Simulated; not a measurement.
The numbers below are computed, except where a source is named.
Species: the neptunium ion Np34+. Configuration: [Kr] 4d10 4f13.

Level of theory: Dirac Kohn-Sham, BLYP, spin-unpolarised, spherical densities, finite nucleus; open shells fill j = l - 1/2 first; Fermi nuclear charge, rms radius 5.7436 fm (a radial shooting solver on a logarithmic mesh with Libxc functionals).

Energy parts (hartree):
| part | energy |
|---|---|
| total | -28295.1023 |
| kinetic | 34892.2819 |
| electron-nucleus | -70794.8247 |
| Hartree | 8054.9189 |
| exchange-correlation | -447.4784 |

Orbitals (lengths in bohr, moments of r in powers of bohr):
orbital,occ.,eigenvalue (hartree),<1/r>,small-component weight
1s1/2,2,-4404.514,124.8,1.31e-01
2s1/2,2,-858.4186,31.66,3.09e-02
2p1/2,2,-830.5443,31.65,3.10e-02
2p3/2,4,-681.9261,23.09,2.61e-02
3s1/2,2,-246.2437,11.53,1.06e-02
3p1/2,2,-233.3791,11.45,1.06e-02
3p3/2,4,-198.8906,9.185,9.18e-03
3d3/2,4,-178.3091,9.089,9.07e-03
3d5/2,6,-171.3293,8.637,8.71e-03
4s1/2,2,-90.43029,5.016,3.99e-03
4p1/2,2,-84.55422,4.916,3.90e-03
4p3/2,4,-75.17926,4.146,3.36e-03
4d3/2,4,-65.75832,3.985,3.17e-03
4d5/2,6,-63.99244,3.831,3.05e-03
4f5/2,6,-51.68651,3.605,2.74e-03
4f7/2,7,-51.19864,3.547,2.69e-03

The highest occupied level is 4f7/2 at -1393.2 eV. Summed over all electrons, <r^2> = 4.358 bohr^2, which gives a Langevin (diamagnetic) susceptibility term of -3.45 x 10^-6 cm^3/mol. The density falls to 0.001 e/bohr^3 at r = 1.08 bohr. For comparison, the ionisation energy in NIST's Atomic Spectra Database is 1360 eV (theoretical). In exact Kohn-Sham theory the highest level is minus the ionisation energy; the functional's error, spin-orbit coupling or QED terms that a run lacks, the filling of open shells and the uncertainty of a tabulated value can all part the two.

Beside tabulated values, note that spin-unpolarised runs miss the spin-polarisation part of the exchange energy of open shells.

Run time: the calculation behind this took 0.12 s of wall time on one thread (processor not recorded).
